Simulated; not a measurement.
Question: These are the eigenvalues of the occupied orbitals of an atom or ion with whole-number occupations (eV). All-electron calculation, scalar-relativistic Kohn-Sham, B86b exchange with PBE correlation, spin-polarised, spherical densities, point nucleus. Program: a radial shooting solver on a logarithmic mesh with Libxc functionals.

| orbital | eigenvalue |
|---|---|
| 1s up | -101444.5 |
| 1s down | -101444.5 |
| 2s up | -18570.98 |
| 2s down | -18570.96 |
| 2p up | -15692.56 |
| 2p down | -15692.54 |
| 3s up | -4593.227 |
| 3s down | -4593.211 |
| 3p up | -3782.390 |
| 3p down | -3782.371 |
| 3d up | -3020.161 |
| 3d down | -3020.143 |
| 4s up | -1123.724 |
| 4s down | -1123.696 |
| 4p up | -858.4629 |
| 4p down | -858.4331 |
| 4d up | -571.7109 |
| 4d down | -571.6777 |
| 4f up | -260.4708 |
| 4f down | -260.4345 |
| 5s up | -238.0366 |
| 5s down | -237.9579 |
| 5p up | -159.7684 |
| 5p down | -159.6931 |
| 5d up | -73.7911 |
| 5d down | -73.6522 |
| 6s up | -44.1808 |
| 6s down | -43.5414 |
| 6p up | -27.1695 |
| 6p down | -26.4492 |

Which element is it, and in what charge state? The configuration may be excited. Open shells, if any, are filled with parallel spins first.

Answer: Z = 87, francium, charge +2: Fr2+ in [Hg] 6p5. The list shows which subshells hold electrons but not how many an open one holds; the 1s level, -3728 hartree, gives Z - s = 86.3 by -(Z - s)^2/2, which with screening and relativity narrows Z to a few neighbours, and the depths of the outer levels then fix element, charge and occupations together.

Timing: the run behind this took 0.48 s of wall time on one thread (processor not recorded).
